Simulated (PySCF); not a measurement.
# Electric field gradients and quadrupole coupling constants

NbCpOBr2, C5H5Br2NbO (singlet state).
Cartesian coordinates in Å at the PBE0-D3(BJ)/def2-SVP level; atoms count from 1:
```xyz
14
C5H5Br2NbO angstrom
Nb     0.2344    0.0013   -1.3131
C     -1.2463   -0.1046    0.7642
C     -0.5154    1.1016    0.7915
C      0.8707    0.7807    0.8617
C      0.9902   -0.6286    0.8733
C     -0.3195   -1.1748    0.7911
H     -2.3265   -0.1983    0.6587
H     -0.9330    2.1058    0.7452
H      1.6956    1.4923    0.8807
H      1.9218   -1.1921    0.8985
H     -0.5669   -2.2344    0.7535
O      1.8268    0.0030   -1.8816
Br    -0.8237    1.9503   -2.3908
Br    -0.8276   -1.9460   -2.3897
```

Field gradients from the PBE0/pcSseg-1 (def2-TZVP on Nb) density (PySCF, non-relativistic but for the core potentials past Kr), principal values in atomic units, ordered |Vxx| ≤ |Vyy| ≤ |Vzz|:

| atom | Vxx | Vyy | Vzz |
| --- | --- | --- | --- |
| O12 | 0.2670 | 0.3447 | -0.6117 |
| Br13 | -0.3961 | -1.9291 | 2.3252 |
| Br14 | -0.4029 | -1.9361 | 2.3390 |

Find the asymmetry η = (Vxx − Vyy)/Vzz and the couplings χ = eQV/h (234.96 MHz × Q in barn × V in au), with Q(17O) = −0.0256 b, Q(79Br) = 0.313 b.

```json
{"atom": "O12", "environment": "oxygen bonded to Nb", "nucleus": "17O", "η": "0.13", "χzz (MHz)": "3.679", "χxx (MHz)": "-1.606", "χyy (MHz)": "-2.073"}
{"atom": "Br13", "environment": "bromine bonded to Nb", "nucleus": "79Br", "η": "0.66", "χzz (MHz)": "171.0", "χxx (MHz)": "-29.1", "χyy (MHz)": "-141.9"}
{"atom": "Br14", "environment": "bromine bonded to Nb", "nucleus": "79Br", "η": "0.66", "χzz (MHz)": "172.0", "χxx (MHz)": "-29.6", "χyy (MHz)": "-142.4"}
```

The tensor is traceless: Vxx + Vyy + Vzz = 0.

What is Vzz at Br13 in SI units (1 au = 9.71736 × 10²¹ V/m²)?

2.3252 au = 22.595 × 10²¹ V/m².

And the gradient at the other heavy atoms, for which no coupling is worked out here?

```tsv
atom	environment	Vzz (au)	η
C2	carbon bonded to 2 C, Nb and H	0.251	0.20
C3	carbon bonded to 2 C, Nb and H	0.331	0.19
C4	carbon bonded to 2 C, Nb and H	0.259	0.25
C5	carbon bonded to 2 C, Nb and H	0.264	0.26
C6	carbon bonded to 2 C, Nb and H	0.329	0.19
```

What couplings would deuterons (Q(2H) = 0.00286 b) have in place of the hydrogens, at this geometry?

```
atom  bonded to  bond length (Å)  Vzz (au)     η  χzz (kHz)
  H7         C2            1.089    0.3098  0.06        208
  H8         C3            1.089    0.3088  0.05        208
  H9         C4            1.090    0.3086  0.06        207
 H10         C5            1.089    0.3092  0.06        208
 H11         C6            1.089    0.3086  0.05        207
```

Geometry: PBE0-D3(BJ)/def2-SVP; no solvent, vibrations or thermal averaging. Atoms past krypton carry effective core potentials; spin–orbit coupling is left out. The calculation is non-relativistic apart from the core potentials, for bromine too. These gradients aren't converged with respect to the basis.

Cost: the PBE0/pcSseg-1 Nb:def2-TZVP NMR shielding run behind this (14 atoms in its input) needed 1.8 min of wall time on one thread of Arm Neoverse V1, with a peak memory of 1.5 GiB. The host was shared with other jobs, which can slow a run.
